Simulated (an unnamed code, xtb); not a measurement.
One start relaxed at several levels (xtb for GFN2-xTB, else the unnamed code in def2-TZVP; the unnamed code runs restricted): [Ga(Et)2]+ (intended: SMILES C[CH2][Ga+][CH2]C), torsions set: Ga1-C2-C3-H6 = 90 deg, Ga1-C9-C10-H13 = 90 deg.

```xyz
15

Ga     0.0591     0.0754     0.2227
C      1.0706     1.7524    -0.6193
C      2.3788     1.3050    -1.2514
H      1.2284     2.4571     0.2052
H      0.3848     2.1887    -1.3546
H      2.2484     1.0322    -2.3000
H      2.8196     0.4649    -0.7142
H      3.0894     2.1314    -1.2130
C     -0.9713    -1.6000     1.0427
C     -2.4720    -1.4435     0.8638
H     -0.6814    -1.6400     2.0988
H     -0.5816    -2.4792     0.5162
H     -2.8153    -1.8745    -0.0781
H     -2.7782    -0.3975     0.9105
H     -2.9793    -1.9730     1.6708
```
Charge +1, spin multiplicity 1.

Bonds are judged by distance (1.2 times the sum of covalent radii, 1.32 for bridging hydrogen, 1.5 where pieces are held stiffly; atoms across a flat four-ring of two O, N, S or halogen bridges, and doubly bridged s-block atoms, are not joined).

```csv
level,first stationary point,lowering from it (kcal/mol),final structure,point group,C–C bonds (Å),C–Ga bonds (Å),C–H bonds (Å),lowest mode (cm⁻¹),"rough cost (core-s, shared machine)"
GFN2-xTB,very flat minimum (lowest mode 16 cm⁻¹; its symmetry is not resolved),0.0,same bonds,C2,1.520,2.132,1.091 to 1.096,16,-
PBE,very flat minimum (lowest mode 4i cm⁻¹; its symmetry is not resolved),0.0,same bonds,C2,1.537,1.950,1.098 to 1.103,4i,600
PBE0,very flat minimum (lowest mode 3 cm⁻¹; its symmetry is not resolved),0.0,same bonds,C2,1.530,1.932,1.091 to 1.096,3,1000
```
